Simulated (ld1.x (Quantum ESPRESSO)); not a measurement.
**Building the TM potential for neptunium (Np) (PBE, fully relativistic).**

```json
{
 "Element": "Np (Z = 93)",
 "Generator": "ld1.x (Quantum ESPRESSO) 7.5",
 "Type": "norm-conserving Troullier–Martins (Kleinman–Bylander form)",
 "Functional": "PBE",
 "Relativity": "fully relativistic",
 "Frozen core": "[Rn]",
 "Valence charge": "7",
 "Reference configuration": "5f4 6d1 7s2 7p0",
 "Partial waves": "7p (bound, empty): rc 3.70 bohr; 6d (bound): rc 3.15 bohr; 5f (bound): rc 1.70 bohr; 7s (bound): rc 3.70 bohr",
 "Local potential": "the s channel",
 "Core correction": "Bessel-smoothed model core inside 1.80 bohr"
}
```

Open shells are filled in proportion to 2j + 1 (rel_dist='average').

All-electron outer shells of the reference configuration (PBE, scalar-relativistic, ld1.x):

```
shell  level (eV)  outermost node (bohr)  outermost maximum (bohr)
   6s      -49.96                   0.76                      1.32
   6p      -23.99                   0.87                      1.58
   7s       -4.30                   1.71                      3.42
   5f       -4.27                   0.43                      1.02
   6d       -2.26                   1.05                      2.35
   7p       -1.14                   2.17                      4.92
```

(1) Estimate the cutoffs (Ry, on a coarse ladder) from which the occupation-weighted sum of valence levels, in a spherical-Bessel basis at the reference potential, stays within 10 and 1 mRy of its value at 400 Ry.

(2) Does the potential have ghost states?

(3) Which valence shell sets the plane-wave cutoff?

(4) Tests: 5f4 6d1 7s1 7p0; 5f4 6d1 7s0 7p0; 5f4 6d0 7s0 7p0; 5f4 6d1 7s1.5 7p0; 5f5 6d1 7s0 7p0; 5f4 6d1.5 7s1.5 7p0; 5f4 6d1 7s1 7p1. Which has the largest error in its energy relative to the reference configuration, and how large is it?

Results:

(1) 100 Ry and 110 Ry.

(2) No extra level below or beside the all-electron valence levels (p1/2, p3/2, d3/2, d5/2, f5/2, f7/2, s tested).

(3) 5f: its level needs 100 Ry to come within 1 mRy, against 12 Ry for 6d.

(4) 5f5 6d1 7s0 7p0, with -718 meV (all-electron minus pseudo) on +7.50 eV.

Time and hardware: the run behind this took 4.2 s (wall time) on one thread (processor not recorded).
